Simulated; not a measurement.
Values are calculated unless marked as measured or tabulated.
The mean radii <r> (bohr) of the occupied orbitals of an atom or ion are listed with their occupations. Code: a radial shooting solver on a logarithmic mesh with Libxc functionals. Model: scalar-relativistic Kohn-Sham, Slater X-alpha with alpha = 0.662, spin-polarised, spherical densities, point nucleus.

orbital  occ.      <r>
1s down     1  0.01387
1s up       1  0.01387
2s up       1  0.05825
2s down     1  0.05825
2p up       3  0.05414
2p down     3  0.05414
3s up       1   0.1503
3s down     1   0.1503
3p up       3   0.1543
3p down     3   0.1543
3d up       5   0.1403
3d down     5   0.1403
4s up       1   0.3260
4s down     1   0.3260
4p up       3   0.3510
4p down     3   0.3510
4d up       5   0.3645
4d down     5   0.3645
4f up       7   0.3625
4f down     7   0.3624
5s up       1   0.6819
5s down     1   0.6813
5p up       3   0.7687
5p down     3   0.7678
5d up       5   0.9086
5d down     5   0.9068
6s up       1    1.509
6s down     1    1.509
6p up       3    1.868
6p down     3    1.871
7s up       1    4.115
7s down     1    4.352
6d up       1    3.345
5f up       2    1.634

Name the element and its charge. Open shells, if any, are filled with parallel spins first.

Answer. Z = 91, protactinium, charge 0: Pa in [Rn] 5f2 6d1 7s2. The 1s radius gives Z: for a bare nucleus <r> = (2 gamma + 1)/(2Z) with gamma = sqrt(1 - (Z/c)^2), 0.01371 bohr for Z = 91, and screening makes it slightly larger (0.01387 here). The occupations add up to 91, and the charge is Z minus that.

Cost: the run behind this took 0.45 s (wall time) on one thread (processor not recorded).
